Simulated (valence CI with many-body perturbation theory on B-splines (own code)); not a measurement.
## Og113+: key properties

Computed by relativistic CI+MBPT: three valence electrons over a frozen Dirac-Fock core [He], radial functions for each j: 11 s, 11 p, 10 d, 8 f, 5 g, 2 h, with the one-electron correlation potential Σ1, the two-electron term Σ2, the three-electron term Σ3, Breit, model QED; selected CI, second order for the rest, scaled by the run's own slope (own B-spline code, finite nucleus).

The last digits are not significant, and no measured levels were compared; by estimate large intervals hold to a few tenths of a per cent, small ones and those within an open d or f shell to about a per cent. The start configuration was taken from a lighter ion of the sequence.

Levels are named by their leading jj configuration (3d3/2^4 stands for four electrons in 3d with j = 3/2), which in mixed levels can hold well under half, so a name can repeat and another be missing.

Rates and lifetimes use the calculated energies. Strong lines usually hold to 10 to 20 %, long lifetimes can be off by a factor of two.

(1) What is the ground level?

(2) How well does LS coupling describe the low levels?

(3) What is the ionisation energy?

(4) Among levels below 58070 eV, which E1 lines absorb most strongly from the ground level?

(5) Where does the other parity begin?

Results:

(1) (2s^2 2p1/2) J=1/2, composition 100 % 2s2 2p 2P°, g = 0.499.

(2) Among the lowest 20 levels the leading LS term, summed over configurations, holds 73 % on average. For single configurations the figures are 72 % in LS and 98 % in jj coupling. Terms mix most in the J = 3/2 level at 36892 eV, where the leading one holds 37 %.

(3) 62383 eV.

(4) to (2s 2p1/2 2p3/2) J=3/2 at 0.07789 nm, f = 0.446; to (2s^2 3d3/2) J=3/2 at 0.02992 nm, f = 0.342; to (2s 2p1/2 2p3/2) J=1/2 at 0.07785 nm, f = 0.228.

(5) At (2s 2p1/2^2) J=1/2, 397 eV.

Timing: the run behind this took 2 min (wall time) on one thread of Arm Neoverse V1. The host was shared with other jobs.
